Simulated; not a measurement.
All-electron atom: the silver ion Ag32+ in [Ne] 3s2 3p3.

Calculated with a radial shooting solver on a logarithmic mesh with Libxc functionals: Dirac Kohn-Sham, LDA (Slater exchange, Perdew-Wang correlation), spin-unpolarised, spherical densities, point nucleus; open shells fill j = l - 1/2 first.

Energy parts (eV):
| part | energy |
|---|---|
| total | -123075.634 |
| kinetic | 129750.670 |
| electron-nucleus | -269332.421 |
| Hartree | 18901.227 |
| exchange-correlation | -2395.110 |

Orbitals (lengths in bohr, moments of r in powers of bohr; <r^-3> diverges for s and p1/2):
| orbital | occ. | eigenvalue (eV) | <r^-3> |
|---|---|---|---|
| 1s1/2 | 2 | -27017.18 | - |
| 2s1/2 | 2 | -5389.831 | - |
| 2p1/2 | 2 | -5147.458 | - |
| 2p3/2 | 4 | -4968.016 | 3578 |
| 3s1/2 | 2 | -2056.304 | - |
| 3p1/2 | 2 | -1970.072 | - |
| 3p3/2 | 1 | -1926.767 | 880.5 |
| 3d3/2 | 0 | -1799.443 | 146.5 |
| 3d5/2 | 0 | -1789.389 | 138.2 |
| 4s1/2 | 0 | -1067.190 | - |
| 4p1/2 | 0 | -1031.183 | - |
| 4p3/2 | 0 | -1014.723 | 336.9 |
| 4f5/2 | 0 | -922.4855 | 15.91 |
| 4f7/2 | 0 | -921.0630 | 15.70 |

The highest occupied level is 3p3/2 at -1926.8 eV. For comparison, the ionisation energy in NIST's Atomic Spectra Database is 1979 eV (semi-empirical). In exact Kohn-Sham theory the highest level is minus the ionisation energy, but local and semilocal functionals leave it too shallow, through self-interaction and a potential that decays too fast; potentials with the right tail come closer. The density falls to 0.001 e/bohr^3 at r = 0.89 bohr. Summed over all electrons, <r^2> = 0.7300 bohr^2, which gives a Langevin (diamagnetic) susceptibility term of -0.578 x 10^-6 cm^3/mol.

Beside tabulated values, note that spin-unpolarised runs miss the spin-polarisation part of the exchange energy of open shells.

Run time: the run behind this took 0.06 s of wall time on one thread (processor not recorded).
